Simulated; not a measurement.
Nudged elastic band run: BFH₂Se

input.yaml

```yaml
crystal:
  periodic: [false, false, false]
  atoms:
    - { symbol: F, position_ang: [-0.289851, -1.63645, 0.837341] }
    - { symbol: B, position_ang: [-0.274576, -0.533142, 0.090033] }
    - { symbol: Se, position_ang: [1.104545, 0.792059, 0.443186] }
    - { symbol: H, position_ang: [-1.111728, -0.387251, -0.778602] }
    - { symbol: H, position_ang: [0.621511, 1.691184, -0.633358] }
basis:
  gaussian: { orbitals: def2-SVP }
hamiltonian:
  xc: pbe
  dispersion: d4
neb:
  order_check: false
  images: 7
  f_tol: 0.03
  max_iterations: 60
  final_atoms:
    - { symbol: F, position_ang: [0.04133431, -1.23401611, 0.85601804] }
    - { symbol: B, position_ang: [-0.43104647, -0.44808145, -0.11141345] }
    - { symbol: Se, position_ang: [0.39145268, 1.25762642, -0.53475763] }
    - { symbol: H, position_ang: [-1.40255166, -0.79671257, -0.75398781] }
    - { symbol: H, position_ang: [1.45071214, 1.14758371, 0.50274085] }
  initial_path:
    images:
      - { positions_ang: [[-0.289851, -1.63645, 0.837341], [-0.274576, -0.533142, 0.090033], [1.104545, 0.792059, 0.443186], [-1.111728, -0.387251, -0.778602], [0.621511, 1.691184, -0.633358]] }
      - { positions_ang: [[-0.3255822, -1.51202652, 0.89720961], [-0.25320491, -0.48741032, 0.0349187], [1.18379329, 0.79848569, 0.27524987], [-1.04298127, -0.39215192, -0.85045168], [0.48787609, 1.51950307, -0.3983265]] }
      - { positions_ang: [[-0.3613134, -1.38760305, 0.95707822], [-0.23183383, -0.44167864, -0.0201956], [1.26304159, 0.80491238, 0.10731373], [-0.97423454, -0.39705283, -0.92230136], [0.35424119, 1.34782214, -0.163295]] }
      - { positions_ang: [[-0.39704461, -1.26317957, 1.01694683], [-0.21046274, -0.39594696, -0.0753099], [1.34228988, 0.81133907, -0.0606224], [-0.90548782, -0.40195375, -0.99415103], [0.22060628, 1.17614121, 0.0717365]] }
      - { positions_ang: [[-0.43277581, -1.13875609, 1.07681544], [-0.18909166, -0.35021528, -0.1304242], [1.42153818, 0.81776576, -0.22855853], [-0.83674109, -0.40685466, -1.06600071], [0.08697138, 1.00446028, 0.306768]] }
      - { positions_ang: [[-0.31424828, -1.1625711, 1.02161609], [-0.24958036, -0.37468182, -0.12567152], [1.1640168, 0.92773092, -0.3051083], [-0.97819373, -0.50431914, -0.98799748], [0.42790657, 1.04024113, 0.35576122]] }
      - { positions_ang: [[-0.19572075, -1.1863861, 0.96641674], [-0.31006906, -0.39914836, -0.12091883], [0.90649543, 1.03769609, -0.38165808], [-1.11964638, -0.60178362, -0.90999426], [0.76884176, 1.07602199, 0.40475443]] }
      - { positions_ang: [[-0.07719322, -1.2102011, 0.91121739], [-0.37055777, -0.4236149, -0.11616614], [0.64897405, 1.14766125, -0.45820785], [-1.26109902, -0.69924809, -0.83199103], [1.10977695, 1.11180285, 0.45374764]] }
      - { positions_ang: [[0.04133431, -1.23401611, 0.85601804], [-0.43104647, -0.44808145, -0.11141345], [0.39145268, 1.25762642, -0.53475763], [-1.40255166, -0.79671257, -0.75398781], [1.45071214, 1.14758371, 0.50274085]] }
```

Run as:

```bash
$ dft run input.yaml --threads 1 --pin off --max-ram 2048MiB --backend cpu --events-out ev --progress --plain --runs-dir out
```

Output, in part (warnings, iteration lines, the closing report on the highest movable image, with atoms numbered from 0):

```
NEB end point (image 0): max|allowed force component| = 8.884e-3 eV/Å (the criterion of neb.relax_end_points is 1.000e-2)
NEB end point (image 8): max|allowed force component| = 1.351e-2 eV/Å (the criterion of neb.relax_end_points is 1.000e-2)
NEB iter   1: max|band force component| = 9.675e1 eV/Å  barrier→ = 19.0568 eV  barrier← = 19.0690 eV  Δτ_max = 0.1933 Å  (217 SCF iters)
NEB iter   2: max|band force component| = 2.247e1 eV/Å  barrier→ = 3.7749 eV  barrier← = 3.7872 eV  Δτ_max = 0.1981 Å  (212 SCF iters)
NEB iter   3: max|band force component| = 1.302e1 eV/Å  barrier→ = 2.0583 eV  barrier← = 2.0706 eV  Δτ_max = 0.1122 Å  (207 SCF iters)
NEB iter   4: max|band force component| = 5.276e0 eV/Å  barrier→ = 0.8887 eV  barrier← = 0.9010 eV  Δτ_max = 0.1080 Å  (195 SCF iters)
NEB iter   5: max|band force component| = 2.486e0 eV/Å  barrier→ = 0.7923 eV  barrier← = 0.8046 eV  Δτ_max = 0.1995 Å  (174 SCF iters)
NEB iter   6: max|band force component| = 7.305e-1 eV/Å  barrier→ = 0.6608 eV  barrier← = 0.6731 eV  Δτ_max = 0.1987 Å  (181 SCF iters)
NEB iter   7: max|band force component| = 3.211e-1 eV/Å  barrier→ = 0.5892 eV  barrier← = 0.6015 eV  CI = image 4  Δτ_max = 0.0951 Å  (177 SCF iters)
NEB iter   8: max|band force component| = 1.933e-1 eV/Å  barrier→ = 0.5694 eV  barrier← = 0.5817 eV  CI = image 4  Δτ_max = 0.0239 Å  (176 SCF iters)
NEB iter   9: max|band force component| = 1.827e-1 eV/Å  barrier→ = 0.5660 eV  barrier← = 0.5783 eV  CI = image 4  Δτ_max = 0.0120 Å  (178 SCF iters)
NEB iter  10: max|band force component| = 8.341e-2 eV/Å  barrier→ = 0.5652 eV  barrier← = 0.5775 eV  CI = image 4  Δτ_max = 0.0159 Å  (183 SCF iters)
NEB iter  11: max|band force component| = 2.106e-1 eV/Å  barrier→ = 0.5670 eV  barrier← = 0.5793 eV  CI = image 4  Δτ_max = 0.0080 Å  (176 SCF iters)
NEB iter  12: max|band force component| = 7.939e-2 eV/Å  barrier→ = 0.5653 eV  barrier← = 0.5776 eV  CI = image 4  Δτ_max = 0.0058 Å  (151 SCF iters)
NEB iter  13: max|band force component| = 5.501e-3 eV/Å  barrier→ = 0.5650 eV  barrier← = 0.5773 eV  CI = image 4  Δτ_max = 0.0000 Å  (308 SCF iters)
Total energy: -68752.57469020 eV, -2526.6105176960 hartree
Atom 0 at    -0.432267    -1.316393     0.914191 Å, force    -0.001491    -0.003446     0.003511 eV/Å
Atom 1 at    -0.217991    -0.557826    -0.148509 Å, force     0.002680     0.005324    -0.004630 eV/Å
Atom 2 at     1.301785     0.754470    -0.135569 Å, force    -0.005509     0.002391     0.002005 eV/Å
Atom 3 at    -0.957298    -0.705965    -1.104027 Å, force     0.000543    -0.000472     0.001345 eV/Å
Atom 4 at     0.355672     1.752113     0.432515 Å, force     0.003776    -0.003798    -0.002231 eV/Å
Dipole moment:    -0.154388     0.057906    -0.024570 e Å
```

It converged. A vibrational analysis at the climbing image gives one clearly imaginary mode, 454i cm⁻¹: a first-order saddle point.

Final band:

```json
{"image": "0", "path coordinate (Å)": "0.00", "energy (kcal/mol)": "0.0"}
{"image": "1", "path coordinate (Å)": "0.35", "energy (kcal/mol)": "1.7"}
{"image": "2", "path coordinate (Å)": "0.70", "energy (kcal/mol)": "6.1"}
{"image": "3", "path coordinate (Å)": "1.06", "energy (kcal/mol)": "10.9"}
{"image": "4", "path coordinate (Å)": "1.41", "energy (kcal/mol)": "13.0"}
{"image": "5", "path coordinate (Å)": "1.75", "energy (kcal/mol)": "11.0"}
{"image": "6", "path coordinate (Å)": "2.09", "energy (kcal/mol)": "6.2"}
{"image": "7", "path coordinate (Å)": "2.43", "energy (kcal/mol)": "1.6"}
{"image": "8", "path coordinate (Å)": "2.77", "energy (kcal/mol)": "-0.3"}
```

Run time: 63 s on 1 thread of Intel(R) Xeon(R) 6975P-C (Granite Rapids), with other jobs on the host, peak memory 0.13 GiB.
